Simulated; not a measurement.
Reaction (formal loss of a carbene): `CC(O)[SeH]` → `[CH2]` (triplet) + `OC[SeH]`

Program: an electronic-structure code. Geometries: PBE0-D4/def2-TZVP. ΔE: electronic, gas phase. CBS: MP2 limit from def2 TZ/QZ plus the TZ coupled-cluster correction, frozen cores. This one scheme is used for every species. DFT in def2-TZVPP. B3LYP here is the variant with VWN-RPA as its local correlation; programs differ in this. Triplets are unrestricted, without spin–orbit coupling. For Se outer-core shells are correlated without core-valence functions, which leaves a few kJ/mol of doubt a bond. Scalar relativity is left out up to krypton. Each species was taken in one conformer, which may not be the lowest.

Task: Is it downhill or uphill in electronic energy at CCSD(T)/CBS, and by how much? (An estimate is asked.)

Result: the program gave: Uphill: ΔE = +442.0 kJ/mol.

Task: What do these levels give: PBE-D4, r2SCAN-D4, ωB97M-V, B3LYP, MP2/def2-TZVPP, SCS-MP2/def2-TZVPP? (An estimate is asked.)

Result: the program gave: PBE-D4 441.2, r2SCAN-D4 414.7, ωB97M-V 442.4, B3LYP 416.9, MP2/def2-TZVPP 444.6, SCS-MP2/def2-TZVPP 443.7 kJ/mol.

Largest T1 diagnostic among the species: 0.011.

From PBE to PBE0 (25 % exact exchange), in def2-TZVPP and without D4, ΔE moves by −5.6 kJ/mol. The D4 term adds +11.8 kJ/mol with B3LYP and +6.3 kJ/mol with PBE0; it sums over pairs of atoms, weighted by their polarisabilities, and B3LYP, whose exchange is more repulsive, gets the larger term. In def2-TZVPP, CCSD(T) changes the Hartree–Fock value by +140.6 kJ/mol (the triples alone add +11.5 kJ/mol) and MP2 changes it by +155.0 kJ/mol.

Wall-clock times of runs on species here (3 to 10 atoms): PBE-D4/def2-TZVPP single point (3 runs), 0.5 to 1.9 s each; r2SCAN-D4/def2-TZVPP single point (3 runs), 0.91 to 3.7 s each; PBE0-D4/def2-TZVP relaxation (3 runs), 2.4 to 25 s each; CCSD(T)/def2-TZVPP single point (3 runs), 1 s to 1.8 min each. They ran on 2 to 4 threads of AMD EPYC 7R13 or Arm Neoverse V2. The hosts were shared, so the times are rough. The program was a development build.
